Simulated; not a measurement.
Consider the ligand exchange at the Al–C bond: `O=[CH][AlH][OH]` + CH₃NH₂ → `C[NH][AlH][OH]` + `C=O`.

Isolated molecules relaxed with PBE0-D4/def2-TZVP; ΔE leaves out vibrations. CBS: MP2 limit from def2 TZ/QZ plus the TZ coupled-cluster correction, frozen cores. This one scheme is used for every species. DFT in def2-TZVPP. One conformer a species, not always the lowest.

Is it downhill or uphill in electronic energy at CCSD(T)/CBS, and by how much? (Estimate.)

The program gave: Downhill: ΔE = -109.2 kJ/mol.

What do these levels give: BHLYP, HF/def2-SVP, HF/def2-TZVPP, CCSD/def2-TZVPP, CCSD(T)/def2-TZVPP, MP2/CBS(def2)? (An estimate is asked.)

The calculation gave: BHLYP -110.1, HF/def2-SVP -115.2, HF/def2-TZVPP -112.6, CCSD/def2-TZVPP -111.2, CCSD(T)/def2-TZVPP -110.4, MP2/CBS(def2) -114.5 kJ/mol.

Largest T1 diagnostic among the species: 0.015.

From PBE to PBE0 (25 % exact exchange), in def2-TZVPP and without D4, ΔE moves by −5.2 kJ/mol. The D4 term adds −3.5 kJ/mol with B3LYP and −2.0 kJ/mol with PBE0; it sums over pairs of atoms, weighted by their polarisabilities, and B3LYP, whose exchange is more repulsive, gets the larger term. At CCSD(T), def2-SVP lies −5.3 kJ/mol from the extrapolated value and def2-TZVPP −1.1 kJ/mol.

B3LYP here is the variant with VWN-RPA as its local correlation; programs differ in this.

Wall-clock times of runs on species here (4 to 10 atoms): CCSD(T)/def2-SVP single point (4 runs), 0.3 to 3 s each; PBE0-D4/def2-TZVPP single point (4 runs), 0.35 to 2.9 s each; CCSD(T)/def2-TZVPP single point (4 runs), 1 to 88 s each; PBE0-D4/def2-TZVP vibrational analysis (4 runs), 4 s to 2.1 min each. They ran on 2 threads of Arm Neoverse V1 or Arm Neoverse V2 (where recorded). Some hosts were shared, and the program was a development build.
